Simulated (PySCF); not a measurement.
Compound: C3H3BN2.
SMILES: `CB(C#N)C#N`

The calculation used MP2 and CCSD/aug-cc-pVDZ in PySCF, restricted Hartree–Fock reference, 6 core orbitals frozen, non-relativistic, gas phase, PBE0-D3(BJ)/def2-SVP geometry.

E(HF) = -248.97297 Eh.

Problem. How large is the problem?

Solution. 165 basis functions and 40 electrons; 6 orbitals frozen, which leaves o = 14 correlated occupied and v = 145 virtual orbitals. That is o·v = 2030 singles and o·v(o·v + 1)/2 = 2061465 distinct closed-shell doubles amplitudes before symmetry; the costliest CCSD step grows as o²v⁴ = 8.7 × 10^10.

Problem. What are the MP2 and CCSD correlation energies?

Solution. MP2 -0.7961 Eh and CCSD -0.8232 Eh, which gives totals of -249.76907 and -249.79617 Eh. That is 0.800 eV for each correlated electron at CCSD (2161 kJ/mol in all, 0.330 % of the total energy); MP2 gives 96.7 % of the CCSD value.

Problem. What is the T1 diagnostic?

Solution. 0.0144, below the customary warning level of 0.02. It is the norm of the spatial-orbital singles amplitudes over the root of the number of correlated electrons, so the norm is 0.076.

Problem. How does correlation change the dipole moment?

Solution. HF gives 3.86 D and CCSD (unrelaxed density) 3.61 D, a change of -0.25 D.

No triples correction and no basis-set extrapolation were made.

Timing: the PySCF run behind this (9 atoms in its input) took 5.5 min of wall time on one thread of AMD EPYC 7R43, with a peak memory of 2.9 GiB. The host was shared, so the time is rough.
